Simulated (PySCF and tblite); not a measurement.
Values are calculated unless marked as measured or tabulated.
C5H4O2, numbered as in [O:1]=[CH:2][c:3]1[cH:4][cH:5][cH:6][o:7]1. Conformers came from 60 starts (ETKDG and KDG, MMFF94s, GFN2-xTB); geometries are GFN2-xTB. Weights use B3LYP-D3(BJ)/def2-TZVP (IEF-PCM, chloroform) energies plus GFN2-xTB zero-point and thermal terms (modes under about 100 cm⁻¹ blended into free rotors). Symmetry numbers and mirror images are counted. Conformers within 3 kcal/mol (GFN2-xTB free energy) were kept, 10 at most. GIAO shieldings: WP04/pcSseg-1 (IEF-PCM, chloroform). Shifts are against TMS (¹H), TMS (¹³C) at the same level. (PySCF 2.14, tblite 0.8.)

Torsions listed: O1–C2–C3–O7.

```csv
conformer,shape,point group,mirror pair,ΔE(DFT),Δ(G−E) at 373.15 K,δ C4 (ppm)
1,0°,Cs,no,0.00,0.00,137.2
2,180°,Cs,no,0.24,-0.01,130.2
```

Energies in kcal/mol; the thermal term leaves out symmetry numbers and mirror images.

Task: Work out the weights at 373.15 K and the ¹³C shift of C4 under fast exchange.

Result: RT = 0.742 kcal/mol. Each conformer gets RT ln(σ/g), with σ the rotational symmetry number and g = 2 for a mirror pair: 1: σ = 1, g = 1, G = 0.00 + 0.00 + 0.00 = 0.00, 0.00 above the lowest, exp(−ΔG/RT) = 1.000; 2: σ = 1, g = 1, G = 0.24 − 0.01 + 0.00 = 0.22, 0.22 above the lowest, exp(−ΔG/RT) = 0.739. The sum is 1.739, so the weights are 57.5, 42.5 %. The averaged shift is 134.2 ppm. At 298.15 K it is 134.4 ppm. At 298.15 K the leading conformer alone gives 137.2 ppm and bare DFT energies give 134.4 ppm.

The calculation behind this (11 atoms in its input) took 67 s (wall time) on one thread of Arm Neoverse V1. The host was shared with other jobs, which can slow a run.
